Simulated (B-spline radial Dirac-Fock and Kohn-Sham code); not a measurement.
**Ionisation of each subshell: Cf²⁺**

System: californium as Cf²⁺ in the configuration [Rn] 5f10; nuclear rms radius 5.8435 fm (A = 251).

These are calculated numbers from a radial finite-basis atomic code; the model is relaxed Dirac-Fock hole states (ΔSCF) with Breit and QED corrections and a finite nucleus. Correlation and solid-state effects are left out. Energies are counted from the vacuum level.

All terms are in eV, carry their sign (relaxation lowers the binding energy) and add up to the binding energy; ⟨r⟩ is the mean radius of the orbital in the initial state.

| subshell | −ε (Koopmans) | relaxation | Gaunt | retardation | QED | binding energy | ⟨r⟩ (bohr) |
| --- | --- | --- | --- | --- | --- | --- | --- |
| K | 135989.2 | -112.72 | -664.69 | 64.73 | -321.66 | 134954.9 | 0.012 |
| L1 | 26240.0 | -68.33 | -83.74 | 6.68 | -55.55 | 26039.0 | 0.051 |
| L2 | 25335.8 | -74.64 | -140.31 | 12.61 | -6.18 | 25127.3 | 0.041 |
| L3 | 20064.5 | -67.20 | -85.68 | 21.18 | -7.67 | 19925.1 | 0.052 |
| M1 | 6856.7 | -40.11 | -17.11 | 1.42 | -13.04 | 6787.8 | 0.133 |
| M2 | 6443.8 | -41.89 | -28.39 | 2.04 | -1.86 | 6373.7 | 0.125 |
| M3 | 5197.8 | -37.76 | -16.82 | 4.38 | -2.13 | 5145.5 | 0.145 |
| M4 | 4557.8 | -41.73 | -12.65 | 1.28 | 0.84 | 4505.5 | 0.125 |
| M5 | 4316.4 | -40.43 | -8.94 | 1.39 | 0.26 | 4268.7 | 0.130 |
| N1 | 1867.9 | -20.24 | -4.11 | 0.35 | -3.55 | 1840.3 | 0.289 |
| N2 | 1676.7 | -20.49 | -6.89 | 0.47 | -0.43 | 1649.4 | 0.286 |
| N3 | 1337.7 | -18.29 | -3.67 | 1.08 | -0.53 | 1316.3 | 0.323 |
| N4 | 1035.9 | -18.72 | -2.21 | 0.19 | 0.24 | 1015.4 | 0.317 |
| N5 | 974.7 | -18.09 | -1.30 | 0.22 | 0.10 | 955.6 | 0.328 |
| N6 | 576.8 | -19.28 | -0.07 | -0.10 | 0.24 | 557.6 | 0.313 |
| N7 | 560.2 | -18.91 | 0.34 | -0.09 | 0.18 | 541.8 | 0.318 |
| O1 | 452.1 | -9.19 | -0.97 | 0.07 | -0.93 | 441.1 | 0.594 |
| O2 | 372.2 | -8.83 | -1.58 | 0.09 | -0.09 | 361.8 | 0.614 |
| O3 | 286.9 | -7.47 | -0.75 | 0.25 | -0.11 | 278.8 | 0.691 |
| O4 | 167.4 | -6.50 | -0.30 | 0.02 | 0.07 | 160.6 | 0.763 |
| O5 | 154.3 | -6.08 | -0.12 | 0.03 | 0.03 | 148.1 | 0.790 |
| O6,7 | 24.88 | -3.21 | 0.12 | -0.02 | 0.03 | 21.80 | 1.182 |
| P1 | 81.25 | -1.90 | -0.18 | 0.01 | -0.19 | 78.99 | 1.328 |
| P2 | 55.45 | -1.58 | -0.25 | 0.01 | -0.02 | 53.61 | 1.465 |
| P3 | 41.01 | -0.97 | -0.10 | 0.03 | -0.01 | 39.96 | 1.722 |

For the deepest level, K (1s), the Breit terms make up -0.445 % of the binding energy, QED -0.238 % and orbital relaxation -0.084 %.

Going to the tabulated ground configuration of the next ion removes an electron from O6,7 (5f), computed at 21.80 eV. NIST lists 22.4 ± 0.4 eV as the ionisation energy of this species (semi-empirical), +0.60 eV from the computed value. Where a p, d or f shell is open in either ion the computed value averages over both j values and all terms, while the table refers to the lowest levels; that difference holds spin-orbit splitting (largest in heavy or highly charged ions), term energies where several electrons share open shells, and correlation, and it can reach 10 % or more.
